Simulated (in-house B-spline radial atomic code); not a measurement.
Configurations of the radon ion Rn⁶⁺, with energies counted from [Xe] 4f14 5d10 6s2. Level of theory: Dirac-Hartree-Fock, average of configuration, Fermi nucleus of rms radius 5.6915 fm; calculated with a radial B-spline atomic code at the basis-set limit. Energies include first-order Breit, QED and recoil terms.

Occupations are held fixed; configurations that lie above the ionisation limit could autoionise.

| configuration | E - E(ref) (eV) | highest orbital | its <r> (bohr) |
| --- | --- | --- | --- |
| [Xe] 4f14 5d10 6s1 (6f7/2)1 | 57.159 | 6f7/2 | 3.753 |
| [Xe] 4f14 (5d3/2)3 (5d5/2)6 6s2 (7f7/2)1 | 105.93 | 7f7/2 | 5.921 |
| [Kr] 4d10 4f14 5s2 (5p1/2)1 (5p3/2)4 5d10 6s2 8s1 | 212.05 | 8s1/2 | 5.019 |
| [Kr] (4d3/2)4 (4d5/2)5 4f14 5s2 5p6 5d10 6s2 8s1 | 587.37 | 8s1/2 | 5.005 |
| [Kr] (4d3/2)4 (4d5/2)5 4f14 5s2 5p6 5d10 6s2 (8p3/2)1 | 591.3 | 8p3/2 | 5.652 |
| [Kr] (4d3/2)3 (4d5/2)6 4f14 5s2 5p6 5d10 6s2 (6d5/2)1 | 594.76 | 6d5/2 | 2.517 |
| [Kr] (4d3/2)3 (4d5/2)6 4f14 5s2 5p6 5d10 6s2 (6f7/2)1 | 613.73 | 6f7/2 | 3.656 |

Question: Order these further configurations by energy, lowest first.
A. [Xe] 4f14 (5d3/2)4 (5d5/2)5 6s2 (7p3/2)1
B. [Kr] (4d3/2)4 (4d5/2)5 4f14 5s2 5p6 5d10 6s2 (7f5/2)1
C. [Xe] 4f14 (5d3/2)3 (5d5/2)6 6s2 (9d5/2)1
D. [Xe] (4f5/2)5 (4f7/2)8 5d10 6s2 (6g9/2)1
E. [Kr] (4d3/2)3 (4d5/2)6 4f14 5s2 5p6 5d10 6s2 (7g9/2)1

Answer: A (83.866 eV), C (112.41 eV), D (291.6 eV), B (594.91 eV), E (631.7 eV).

Question: How far above the reference does [Xe] 4f14 5d10 6s1 (8f7/2)1 lie?

Answer: 73.148 eV; its least bound orbital is 8f7/2 with <r> = 8.645 bohr.

Question: How far above the reference does [Xe] 4f14 (5d3/2)4 (5d5/2)5 6s2 (7g9/2)1 lie?

Answer: 108.7 eV; its least bound orbital is 7g9/2 with <r> = 8.758 bohr.

Timing: 15 timed runs behind this took 1.6 to 2.3 s of wall time each (median 1.8 s), on one thread (processor not recorded).
